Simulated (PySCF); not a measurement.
Input for PySCF:
```python
from pyscf import gto, scf, dft

mol = gto.M(
    atom='''
Ge    0.019463    0.014257   -0.039404
H    -0.036849    0.045790    1.560853
''',
    basis='sto-3g',
    charge=1,
    spin=0,
    verbose=4,
)

mf = dft.RKS(mol)
mf.xc = 'pbe0'
mf.kernel()
g = mf.nuc_grad_method()
grad = g.kernel()
```

Predict the number of basis functions from PySCF with PBE0/STO-3G, gradient.

19

Predict the HOMO-LUMO gap from PBE0/STO-3G, gradient.

4.65 eV

Predict the total energy from PBE0/STO-3G, gradient.

-2053.0786 Eh

What is the computed HOMO energy (PBE0/STO-3G, gradient)?

-13.30 eV

Predict the Mulliken (on the basis functions themselves) charges in atom order from PBE0/STO-3G, gradient.

Ge1 1.03, H2 -0.03

What is the computed nuclear repulsion energy (PBE0/STO-3G, gradient)?

10.5732 Eh
